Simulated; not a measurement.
Input:

```yaml
crystal:
  periodic: [false, false, false]
  atoms:
    - { symbol: F, position_ang: [0.04673, 2.224783, 0.46036] }
    - { symbol: C, position_ang: [0.228569, 1.110211, -0.336029] }
    - { symbol: "N", position_ang: [0.7217, -0.014833, 0.381588] }
    - { symbol: Si, position_ang: [-0.555046, -1.187892, 0.156147] }
    - { symbol: S, position_ang: [-1.419382, 0.445066, -0.966917] }
    - { symbol: H, position_ang: [0.852132, 1.446272, -1.196278] }
    - { symbol: H, position_ang: [1.675372, -0.010874, 0.747735] }
    - { symbol: H, position_ang: [-0.178336, -2.400556, -0.650615] }
    - { symbol: H, position_ang: [-1.28324, -1.658576, 1.386909] }
basis:
  gaussian: { orbitals: def2-SVP }
hamiltonian:
  xc: pbe
  dispersion: d4
neb:
  order_check: false
  images: 7
  f_tol: 0.03
  max_iterations: 60
  final_atoms:
    - { symbol: F, position_ang: [-0.147508, 1.4465622, 0.94851821] }
    - { symbol: C, position_ang: [0.11691065, 0.85556826, -0.27013828] }
    - { symbol: "N", position_ang: [0.68074597, -0.49262592, 0.05027998] }
    - { symbol: Si, position_ang: [-1.10298821, -1.56275218, -0.1880757] }
    - { symbol: S, position_ang: [-1.32938, 0.48331085, -1.28082587] }
    - { symbol: H, position_ang: [0.85461323, 1.50854869, -0.79184706] }
    - { symbol: H, position_ang: [1.36735713, -0.78075855, -0.66234658] }
    - { symbol: H, position_ang: [1.1495112, -0.48499184, 0.97179482] }
    - { symbol: H, position_ang: [-1.50076296, -1.01926052, 1.20554047] }
  initial_path:
    images:
      - { positions_ang: [[0.04673, 2.224783, 0.46036], [0.228569, 1.110211, -0.336029], [0.7217, -0.014833, 0.381588], [-0.555046, -1.187892, 0.156147], [-1.419382, 0.445066, -0.966917], [0.852132, 1.446272, -1.196278], [1.675372, -0.010874, 0.747735], [-0.178336, -2.400556, -0.650615], [-1.28324, -1.658576, 1.386909]] }
      - { positions_ang: [[-0.05346727, 2.0598886, 0.56886859], [0.21621823, 1.08825653, -0.2955299], [0.7180515, -0.08680334, 0.31766276], [-0.58283786, -1.17886831, 0.14782797], [-1.32516215, 0.40640531, -1.06712455], [0.86529807, 1.51151533, -1.06262758], [1.57621601, -0.17250931, 0.39402447], [0.00698604, -2.20173641, -0.41699912], [-1.33280357, -1.47254739, 1.39679737]] }
      - { positions_ang: [[-0.15366453, 1.8949942, 0.67737717], [0.20386745, 1.06630206, -0.2550308], [0.714403, -0.15877368, 0.25373752], [-0.61062972, -1.16984463, 0.13950894], [-1.23094231, 0.36774461, -1.16733211], [0.87846415, 1.57675866, -0.92897716], [1.47706002, -0.33414463, 0.04031393], [0.19230808, -2.00291682, -0.18338324], [-1.38236714, -1.28651878, 1.40668574]] }
      - { positions_ang: [[-0.2538618, 1.73009979, 0.78588576], [0.19151668, 1.0443476, -0.2145317], [0.7107545, -0.23074403, 0.18981228], [-0.63842158, -1.16082094, 0.13118991], [-1.13672246, 0.32908392, -1.26753966], [0.89163022, 1.64200199, -0.79532674], [1.37790403, -0.49577994, -0.3133966], [0.37763012, -1.80409723, 0.05023264], [-1.43193071, -1.10049017, 1.41657411]] }
      - { positions_ang: [[-0.35405907, 1.56520539, 0.89439435], [0.17916591, 1.02239313, -0.1740326], [0.707106, -0.30271437, 0.12588704], [-0.66621344, -1.15179725, 0.12287089], [-1.04250262, 0.29042323, -1.36774721], [0.90479629, 1.70724532, -0.66167632], [1.27874804, -0.65741525, -0.66710713], [0.56295216, -1.60527764, 0.28384852], [-1.48149428, -0.91446156, 1.42646247]] }
      - { positions_ang: [[-0.3024213, 1.53554459, 0.90792531], [0.16360209, 0.98068691, -0.19805902], [0.700516, -0.35019226, 0.10698527], [-0.77540713, -1.25453598, 0.04513424], [-1.11422196, 0.33864513, -1.34601688], [0.89225053, 1.65757116, -0.694219], [1.30090032, -0.68825107, -0.66591699], [0.70959192, -1.32520619, 0.45583509], [-1.48631145, -0.9406613, 1.37123197]] }
      - { positions_ang: [[-0.25078353, 1.5058838, 0.92145628], [0.14803828, 0.93898069, -0.22208544], [0.69392599, -0.39767015, 0.08808351], [-0.88460083, -1.35727471, -0.03260241], [-1.18594131, 0.38686704, -1.32428654], [0.87970476, 1.607897, -0.72676169], [1.32305259, -0.7190869, -0.66472685], [0.85623168, -1.04513474, 0.62782167], [-1.49112862, -0.96686104, 1.31600147]] }
      - { positions_ang: [[-0.19914577, 1.476223, 0.93498725], [0.13247447, 0.89727448, -0.24611186], [0.68733598, -0.44514803, 0.06918175], [-0.99379452, -1.46001345, -0.11033905], [-1.25766065, 0.43508895, -1.30255621], [0.86715899, 1.55822285, -0.75930438], [1.34520486, -0.74992272, -0.66353672], [1.00287144, -0.76506329, 0.79980824], [-1.49594579, -0.99306078, 1.26077097]] }
      - { positions_ang: [[-0.147508, 1.4465622, 0.94851821], [0.11691065, 0.85556826, -0.27013828], [0.68074597, -0.49262592, 0.05027998], [-1.10298821, -1.56275218, -0.1880757], [-1.32938, 0.48331085, -1.28082587], [0.85461323, 1.50854869, -0.79184706], [1.36735713, -0.78075855, -0.66234658], [1.1495112, -0.48499184, 0.97179482], [-1.50076296, -1.01926052, 1.20554047]] }
```

Command:

```bash
$ dft run input.yaml --threads 2 --pin off --max-ram 3072MiB --backend cpu --events-out ev --progress --plain --runs-dir out
```

Hardware: 2 threads of AMD EPYC 9R45 96-Core Processor (Zen 5), on a shared host.

Question: Roughly how long does this run take, and how much memory?

Answer: 2.7 min, with a peak of 0.16 GiB, for 40 band iterations.
